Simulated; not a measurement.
All-electron atom: Bh in [Rn] 5f14 6d3 7s2 7p2 (not the ground configuration).

Method: Dirac Kohn-Sham, BLYP, spin-unpolarised, spherical densities, finite nucleus; open shells fill j = l - 1/2 first; Fermi nuclear charge, rms radius 5.97 fm (estimated from 0.836 A^(1/3) + 0.57 fm); computed with a radial shooting solver on a logarithmic mesh with Libxc functionals.

Energy parts (eV):
| part | energy |
|---|---|
| total | -1137277.99 |
| kinetic | 1547462.13 |
| electron-nucleus | -3078876.17 |
| Hartree | 411608.85 |
| exchange-correlation | -17472.80 |

Orbitals (lengths in bohr, moments of r in powers of bohr; r(max) is where P^2 peaks):
orbital  occ.  eigenvalue (eV)    r(max)       <r^4>  small-component weight
1s1/2       2        -169263.1  0.005945   8.337e-08                1.83e-01
2s1/2       2        -33640.20   0.03779  0.00001033                4.47e-02
2p1/2       2        -32701.36   0.02538   5.526e-06                4.52e-02
2p3/2       4        -24309.18   0.03651  0.00001445                3.52e-02
3s1/2       2        -8891.434    0.1081   0.0003693                1.56e-02
3p1/2       2        -8439.699   0.09875   0.0003014                1.57e-02
3p3/2       4        -6432.163    0.1204   0.0006032                1.27e-02
3d3/2       4        -5723.185   0.09141   0.0003668                1.26e-02
3d5/2       6        -5360.797   0.09684   0.0004400                1.20e-02
4s1/2       2        -2468.792    0.2393    0.007022                6.01e-03
4p1/2       2        -2251.662    0.2338    0.006842                5.92e-03
4p3/2       4        -1690.515    0.2740     0.01250                4.79e-03
4d3/2       4        -1350.695    0.2601     0.01208                4.56e-03
4d5/2       6        -1255.818    0.2707     0.01404                4.32e-03
4f5/2       6        -808.5499    0.2230     0.01204                3.97e-03
4f7/2       8        -781.2006    0.2275     0.01291                3.86e-03
5s1/2       2        -607.8781    0.4804      0.1066                2.20e-03
5p1/2       2        -513.7026    0.4866      0.1189                2.09e-03
5p3/2       4        -359.3066    0.5640      0.2191                1.64e-03
5d3/2       4        -221.8719    0.5882      0.3090                1.40e-03
5d5/2       6        -199.5167    0.6112      0.3653                1.31e-03
6s1/2       2        -101.0210    0.9782       2.185                5.89e-04
6p1/2       2         -69.8753     1.039       3.143                4.98e-04
5f5/2       6         -42.1415    0.6807       1.138                8.57e-04
6p3/2       4         -41.9671     1.244       7.066                3.37e-04
5f7/2       8         -38.0521    0.6948       1.282                8.18e-04
7s1/2       2          -9.3132     2.365       112.0                8.47e-05
6d3/2       3          -8.6094     1.573       36.94                1.65e-04
6d5/2       0          -6.7239     1.672       52.37                1.41e-04
7p1/2       2          -3.7210     2.869       352.0                4.90e-05
7p3/2       0          -1.7212     3.770        1246                2.56e-05

The highest occupied level is 7p1/2 at -3.721 eV. The configuration is held as typed, so some empty levels lie below it. Summed over all electrons, <r^2> = 95.63 bohr^2, which gives a Langevin (diamagnetic) susceptibility term of -75.7 x 10^-6 cm^3/mol. The electron density at the nucleus is 2.245e+07 e/bohr^3.

Time and hardware: the calculation behind this took 0.28 s of wall time on one thread (processor not recorded).
